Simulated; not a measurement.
Values are calculated unless marked as measured or tabulated.
Species: Po3+. Configuration: [Hg] 5f1 (not the ground configuration). Level of theory: Dirac Kohn-Sham, OLYP, spin-unpolarised, spherical densities, finite nucleus; open shells fill j = l - 1/2 first; Fermi nuclear charge, rms radius 5.5628 fm (a radial shooting solver on a logarithmic mesh with Libxc functionals).

Radial electron density D(r) = 4 pi r^2 rho(r):

r (bohr)  D(r) (e/bohr)
0.001786          31.48
0.002441          46.20
0.003334          65.11
0.004555          86.90
0.006223          107.9
0.008502          122.0
0.01161           123.8
0.01587           115.2
0.02168           110.3
0.02961           125.9
0.04078           153.5
0.05572           154.0
0.07612           129.4
0.104             135.9
0.1421            148.9
0.1941            105.4
0.2651            90.04
0.3622            101.1
0.4948            60.55
0.676             31.76
0.9236            24.77
1.262             13.63
1.738             5.074
2.374             1.539
3.243            0.4278
4.43             0.1513
6.053           0.03989
8.269          0.003746

D(r) has 4 maxima, at r = 0.0104, 0.0479, 0.133, 0.337 bohr, and minima at 0.0205, 0.0851, 0.241 bohr, inside which lie 2.03, 11.03, 30.11 electrons.

Time and hardware: the run behind this took 0.19 s of wall time on one thread (processor not recorded).
